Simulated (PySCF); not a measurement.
C5H8BF.
Structure used (PBE0-D3(BJ)/def2-SVP), in Å, numbered top down from 1:
```
atom  x, y, z in Å
B1     2.302   -0.278    0.166
C2     0.837   -0.016    0.537
C3    -0.193   -0.904   -0.155
C4    -1.571   -0.609    0.430
C5    -1.405    0.863   -0.004
F6    -2.307    1.216   -0.971
C7    -0.041    0.516   -0.588
H8     2.567   -0.657   -0.954
H9     3.197   -0.121    0.962
H10    0.591    0.317    1.553
H11    0.104   -1.818   -0.674
H12   -2.387   -1.054   -0.156
H13   -1.720   -0.825    1.500
H14   -1.423    1.639    0.781
H15    0.369    0.938   -1.508
```

Theory: PBE0-D3(BJ)/def2-SVP geometry optimisation, gas phase (PySCF 2.14.0).

Take the most abundant isotopes and a rigid rotor. The values belong to one conformer with, in the numbering `[BH2:1][C@@H:2]1[C@H:3]2[CH2:4][C@H:5]([F:6])[C@@H:7]12`, H–B1–C2–C3 32° and -147°.

(1) Give the principal moments of inertia and the rotational constants in MHz.

(2) What kind of rotor is it?

(3) What does the inertial defect say?

(4) Give the other two planar moments, Paa and Pbb, and the rms extents of the mass along the axes.

(5) List the rotational levels J(Ka,Kc) to J = 4 (K).

(6) Which types of transition are allowed, and where do some lines up to J = 2 fall?

(7) Estimate the classical rotational partition function at 25 K, 200 K and 298.15 K.

Results:

(1) Ia = 74.22, Ib = 274.02, Ic = 305.90 u·Å²; 505379 MHz·u·Å²/I gives A = 6809, B = 1844, C = 1652 MHz.

(2) A near-prolate asymmetric top; Ray's κ = -0.925.

(3) Not planar: Δ = Ic − Ia − Ib = -42.35 u·Å². For a rigid frame Δ = −2 Σ m c², so Σ m c² = 21.17 u·Å² lies off the ab plane: 10.78 from hydrogen and 10.40 from heavier atoms. The atom farthest from that plane is 1.54 Å away.

(4) Paa = Σ m a² = (Ib + Ic − Ia)/2 = 252.85 and Pbb = Σ m b² = (Ia + Ic − Ib)/2 = 53.05 u·Å². With the mass M = 98.07 u, the rms extents √(P/M) along a, b and c are 1.61, 0.74, 0.46 Å.

(5) Above 0(0,0), as E/k:
J = 1: 1(0,1) 0.168, 1(1,1) 0.406, 1(1,0) 0.415
J = 2: 2(0,2) 0.503, 2(1,2) 0.732, 2(1,1) 0.760, 2(2,1) 1.475, 2(2,0) 1.475
J = 3: 3(0,3) 1.005, 3(1,3) 1.222, 3(1,2) 1.277, 3(2,2) 1.978, 3(2,1) 1.980, 3(3,1) 3.193, 3(3,0) 3.193
J = 4: 4(0,4) 1.674, 4(1,4) 1.874, 4(1,3) 1.966, 4(2,3) 2.649, 4(2,2) 2.653, 4(3,2) 3.865, 4(3,1) 3.865, 4(4,1) 5.564, 4(4,0) 5.564

(6) The dipole components are |μa| = 0.30 D, |μb| = 0.85 D, |μc| = 0.44 D. Intensities carry the squares of the components, which stand as 0.12 : 1.00 : 0.27 (a : b : c). Some of the stronger lines:

| type | branch | J(Ka,Kc) | MHz | lower level (cm⁻¹) |
| --- | --- | --- | --- | --- |
| a | Q | 2(1,1) ← 2(1,2) | 577 | 0.509 |
| b | R | 2(0,2) ← 1(1,1) | 2023 | 0.282 |
| a | R | 1(0,1) ← 0(0,0) | 3496 | 0.000 |
| c | Q | 2(1,2) ← 2(0,2) | 4778 | 0.350 |
| c | Q | 1(1,1) ← 1(0,1) | 4965 | 0.117 |
| b | Q | 1(1,0) ← 1(0,1) | 5157 | 0.117 |
| b | Q | 2(1,1) ← 2(0,2) | 5354 | 0.350 |
| a | R | 2(1,2) ← 1(1,1) | 6801 | 0.282 |
| a | R | 2(0,2) ← 1(0,1) | 6987 | 0.117 |
| a | R | 2(1,1) ← 1(1,0) | 7185 | 0.289 |
| b | R | 1(1,1) ← 0(0,0) | 8461 | 0.000 |
| c | R | 1(1,0) ← 0(0,0) | 8653 | 0.000 |
| b | R | 2(1,2) ← 1(0,1) | 11765 | 0.117 |
| c | R | 2(1,1) ← 1(0,1) | 12342 | 0.117 |
| c | Q | 2(2,1) ← 2(1,1) | 14894 | 0.528 |
| b | Q | 2(2,0) ← 2(1,1) | 14899 | 0.528 |
| b | Q | 2(2,1) ← 2(1,2) | 15470 | 0.509 |
| b | R | 2(2,1) ← 1(1,0) | 22079 | 0.289 |
| c | R | 2(2,0) ← 1(1,0) | 22084 | 0.289 |
| c | R | 2(2,1) ← 1(1,1) | 22271 | 0.282 |
| b | R | 2(2,0) ← 1(1,1) | 22276 | 0.282 |

(7) Point group C1, symmetry number σ = 1; q = (√π/σ)·√((kT/h)³/(ABC)), k/h = 20836.6 MHz/K: 4630 at 25 K, 105000 at 200 K, 191000 at 298.15 K.

Not checked by PBE0-D3(BJ)/def2-SVP frequencies. These are rigid-rotor constants of the computed structure; measured ground-state constants (B0) also hold zero-point vibration. Quadrupole hyperfine structure (11B) is left out.

On Arm Neoverse V1, one thread, no GPU, shared host with 64 logical CPUs at a one-minute load of 37, this took 28 s wall and 0.65 GiB of memory at its peak. That covers the optimisation of the geometry.
